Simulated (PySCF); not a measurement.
Computed structure and properties of [NoH3(H2O)]−

System: [NoH3(H2O)]− (singlet); start: template (Cs). Method: PySCF 2.14.0, RKS PBE0, No Stuttgart RSC 1997 with ECP60, H def2-SVP, O def2-SVP; non-relativistic Hamiltonian with scalar-relativistic core potentials where named; density fitting; no spin-orbit coupling.

Input of the relaxation:

```python
mol = gto.M(atom='''
No     0.09333    -0.09333     0.09333
H      1.43163     1.24497     1.43163
H     -1.24497    -1.43163     1.43163
H      1.43163    -1.43163    -1.24497
O     -1.39507     1.39507    -1.39507
H     -1.73567     2.28017    -1.19127
H     -1.73567     1.19127    -2.28017''',
    basis={'No': 'Stuttgart RSC 1997', 'H': 'def2-SVP', 'O': 'def2-SVP'},
    ecp={'No': 'Stuttgart RSC 1997'},
    charge=-1, spin=0)
mf = dft.RKS(mol, xc='PBE0')
mf.grids.atom_grid = (50, 194)  # f atoms: unpruned, at least (60, 302)
mf = mf.density_fit()  # fitting sets: No AutoAux, H def2-universal-JKFIT, O def2-universal-JKFIT
mf.conv_tol = 1e-08; mf.max_cycle = 55
mf.kernel(dm0)  # dm0: converged density of the start geometry
# quasi-Newton relaxation in Cartesian coordinates to a largest gradient under 0.00045 Eh/bohr, steps kept in the point group
```

Run from Python with OMP_NUM_THREADS=2; the lines above give its settings. Where DIIS fails, smearing, a level shift and second-order steps follow.
It took 3.1 min on 2 threads of Intel(R) Xeon(R) Platinum 8488C (Sapphire Rapids), on a shared host, from the converged density of the start.

Course of the relaxation:

```csv
step,energy above end (eV),largest force component within the symmetry (eV/Å)
0,0.9529,0.622
1,0.7928,0.292
2,0.7108,0.085
3,0.6885,0.302
4,0.6643,0.174
5,0.6549,0.616
6,0.6360,0.581
7,0.5927,0.332
18,0.0062,0.196
19,0.0030,0.100
20,0.0014,0.091
21,0.0003,0.036
22,0.0001,0.021
23,0.0000,0.016
```
(The steps between are left out.)

Relaxed geometry (Cs):

```xyz
7

No   -0.2432   -0.2703    0.2703
H     0.3374    1.8218    0.6779
H    -1.0081   -1.7180    1.7180
H     0.3374   -0.6779   -1.8218
O    -1.2673    1.3591   -1.3591
H    -0.6555    1.8725   -0.7678
H    -0.6555    0.7678   -1.8725
```

| contact | Å |
| --- | --- |
| No1–H2 (H) | 2.209 |
| No1–H3 (H) | 2.185 |
| No1–H4 (H) | 2.209 |
| No1–H6 (H2O) | 2.416 |

On the finer grid (75, 302):

```json
{"HOMO": "-1.03 eV", "LUMO": "1.84 eV", "Dipole about the centre of mass": "0.62 D", "Set of Mulliken populations of No1 outside the core potential": "s 4.74, p 12.16, d 10.51, f 13.97", "D3(BJ) dispersion energy (not in the energies)": "-0.104 eV"}
```

| atom | Mulliken (e) | Löwdin (e) | spin (e) |
| --- | --- | --- | --- |
| No1 | 0.62 | 0.35 | 0.00 |
| H2 | -0.56 | -0.43 | 0.00 |
| H3 | -0.47 | -0.45 | 0.00 |
| H4 | -0.56 | -0.43 | 0.00 |
| O5 | -0.34 | -0.11 | 0.00 |
| H6 | 0.16 | 0.03 | 0.00 |
| H7 | 0.16 | 0.03 | 0.00 |

On the grid (50, 194), as all that follows. Harmonic modes: a minimum; lowest 184 cm⁻¹ (negative: unstable), highest 3333 cm⁻¹, zero-point energy 0.994 eV.

Taking off one H (charge -1, singlet; the rest: singlet) in vacuum, both parts rigid, costs 4.10 eV; the small basis without counterpoise inflates it.

Rigid scan of H along the line from its metal:

(distance to H2 (Å), energy (eV)): (1.91, 0.240), (2.01, 0.096), (2.11, 0.022), (2.21, 0.000), (2.31, 0.018), (2.41, 0.065), (2.61, 0.219), (2.91, 0.528), (3.31, 0.966), (3.81, 1.450)

Taking off one H2O (charge 0, singlet; the rest: singlet) in vacuum, both parts rigid, costs 1.21 eV; the small basis without counterpoise inflates it.

Rigid scan of H2O along the line from its metal:

```tsv
distance to O5 (Å)	energy (eV)
2.22	0.300
2.32	0.112
2.42	0.023
2.52	0.000
2.62	0.019
2.72	0.064
2.92	0.192
3.22	0.395
3.62	0.615
4.12	0.802
```

One start shape was tried, so this needn't be the lowest isomer.

No other spin state of this charge was computed.
